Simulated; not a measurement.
Total energies of (CuOtBu)3 ring (C₁₂H₂₇Cu₃O₃) from the program at BHLYP-D4/def2-TZVP, gas phase (1 Eh = 27.2114 eV = 2625.5 kJ/mol). The reference geometry is relaxed at PBE-D4/def2-SVP.

| state | geometry | energy (Eh) |
| --- | --- | --- |
| charge 0 singlet | reference | -5620.64650 |
| charge 1 doublet | reference | -5620.37400 |
| charge -1 doublet | reference | -5620.61354 |
| free Cu atom (doublet) | – | -1640.43328 |
| free O atom (triplet) | – | -75.07712 |
| free C atom (triplet) | – | -37.84774 |
| free H atom (doublet) | – | -0.49854 |

Single mean-field runs in def2-TZVP are fitted with def2-universal-jkfit.

(1) Work out the vertical ionisation energy to the doublet.

(2) Work out the vertical electron affinity, to the doublet.

(3) Give the fundamental gap IE − EA, the Mulliken electronegativity (IE + EA)/2 and the hardness (IE − EA)/2.

(4) What is the binding energy per atom against free atoms?

(1) E(charge 1 doublet) − E(charge 0 singlet) = -5620.37400 − (-5620.64650) = 0.27250 Eh = 7.42 eV. For comparison, −ε of the highest occupied level is 7.32 eV at this level, 0.10 eV less.

(2) E(charge 0 singlet) − E(charge -1 doublet) = -5620.64650 − (-5620.61354) = -0.03296 Eh = -0.90 eV; negative, so the extra electron isn't bound. The basis lacks diffuse functions, which makes affinities too small.

(3) From the values in Eh: IE − EA = 0.27250 − (-0.03296) = 0.30546 Eh = 8.31 eV; (IE + EA)/2 = 3.26 eV; (IE − EA)/2 = 4.16 eV. The HOMO–LUMO gap of the same run is 7.60 eV, 0.71 eV smaller than the fundamental gap.

(4) Atoms: 3 × (-1640.43328) + 3 × (-75.07712) + 12 × (-37.84774) + 27 × (-0.49854) = -5614.16466 Eh. Binding: -5614.16466 − (-5620.64650) = 6.48184 Eh = 176.38 eV, or 3.92 eV for each of 45 atoms (no zero-point energy, no counterpoise term).

At BHLYP-D4/def2-TZVP the charge 1 doublet is spin-contaminated (final ⟨S²⟩ up to 0.87, 0.75 for a pure state). At BHLYP-D4/def2-TZVP the highest occupied level of the charge -1 doublet lies above zero (up to 1.63 eV). By energy differences it is unbound by 0.90 eV (vertical, to the charge 0 singlet, at BHLYP-D4/def2-TZVP) and held by the finite basis.

Timing: 3 timed runs behind this (BHLYP-D4/def2-TZVP single point; inputs of 45 atoms) took 9.5 to 20 s of wall time each, on one NVIDIA H100 GPU, with 2 threads of AMD EPYC 7R13. Launch command: `dft run in.yaml --threads 2 --pin off --events-out ev --progress --plain --max-ram 32768MiB --backend cuda --devices 0, --max-vram 18GiB`. The hosts and some GPUs were shared with other jobs. The program was a development build.
